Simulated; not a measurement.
Results of a calculation; reference values are marked as such.
Polarisability of the thorium ion Th+, [Rn] 6d1 7s2, at imaginary frequency. Level of theory: non-relativistic Kohn-Sham, LDA (Slater exchange, Perdew-Wang correlation), spin-polarised, spherical densities, point nucleus; open shells are filled with parallel spins first (spin-orbit coupling, left out, can overturn this in heavy ions); relativity is left out, which matters for an element this heavy (a radial shooting solver on a logarithmic mesh with Libxc functionals). Response by self-consistent Sternheimer equations with the Hartree and adiabatic LDA kernel.

w (hartree),alpha1(iw) (bohr^3)
0.00266,121.5
0.0143,120.3
0.0360,114.5
0.0697,99.17
0.118,75.23
0.186,50.90
0.280,32.71
0.413,20.99
0.605,13.54
0.892,8.528
1.35,5.037
2.12,2.709
3.59,1.282
6.94,0.4739
17.5,0.1085

Static values: alpha1 = 121.5 bohr^3 (18.00 angstrom^3; uncoupled 251.1). C6 = 1823, triple-dipole C9 = 155100 atomic units. One-pole (London) frequency 4 C6 / (3 alpha1^2) = 0.165 hartree, against 0.331 for minus the highest occupied eigenvalue. The dipole shielding factor is 0.988, as the force sum rule N/Z = 0.989 demands.

Time and hardware: the run behind this needed 1.9 s of wall time on one thread (processor not recorded).
